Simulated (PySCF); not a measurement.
Here is a job for PySCF.
```python
from pyscf import gto, scf, mp

mol = gto.Mole()
mol.atom = '''
    C    -0.00166171    0.75402237   -0.00088725
    C     1.28837330    1.02145870   -0.01345388
    Cl   -0.62447944   -0.84989830    0.00694605
    H    -0.77301421    1.50855401    0.00553160
    H     2.03491225    0.24685501   -0.01961314
    H     1.63398290    2.03997571   -0.01795455
'''
mol.basis = 'cc-pvdz'
mol.verbose = 4
mol.build()

mf = scf.RHF(mol)
mf.kernel()

pt = mp.MP2(mf, frozen=7)
pt.kernel()
print('E(MP2) = %.10f' % pt.e_tot)
mf.analyze()
```

What is the computed SCF-reference dipole moment (MP2/cc-pVDZ run with PySCF)?

1.68 D

What SCF-reference HOMO-LUMO gap does MP2/cc-pVDZ give?

14.19 eV

What is the computed total energy (MP2/cc-pVDZ)?

-537.3659 Eh
